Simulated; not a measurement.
Trial structure: H6S2Si2 (intended: SMILES S[SiH2][SiH2]S), positions of S1 and Si3 exchanged.

```xyz
10

S     -0.9497    -0.5714    -0.5804
Si     0.8501    -0.5228     0.7402
Si     2.4649     0.4421    -0.2929
S     -1.5082     1.4360    -1.0946
H      1.7416     1.6437    -0.4078
H      0.5347     0.2269     1.9651
H      1.2397    -1.8972     1.0880
H     -2.0597    -1.2234     0.1298
H     -0.6368    -1.3228    -1.8048
H     -1.6766     1.7890     0.2572
```
Charge 0, spin multiplicity 1.

Method: PBE0/def2-TZVP, restricted.

After 28 energy evaluations the energy has fallen by 611.5 kJ/mol and it rearranges. Against the start: No longer counted as bonds: S1–S4 (2.15 → 3.23 Å). Newly counted as bonds: Si3–S4 (4.17 → 2.24 Å). The end point (C1): minimum.

Final geometry:
```xyz
10

S     -1.3741    -1.2191    -0.2184
Si     0.5119    -0.3940     0.8458
Si     1.1821     0.7140    -1.1088
S     -0.7504     1.8444    -1.0138
H      2.1383     1.7158    -0.5015
H     -0.2162     0.2052     2.0075
H      1.0568    -1.6936     1.3560
H     -1.0796    -2.5379    -0.1435
H     -0.7550    -1.0557    -1.4251
H     -0.7139     2.4210     0.2015
```

Another start of this set ends 243.2 kJ/mol lower at this level (the intended structure, SMILES S[SiH2][SiH2]S; C1). Bonds are judged by distance (1.2 times the sum of covalent radii, 1.32 for bridging hydrogen, 1.5 where pieces are held stiffly; atoms across a flat four-ring of two O, N, S or halogen bridges, and doubly bridged s-block atoms, are not joined).
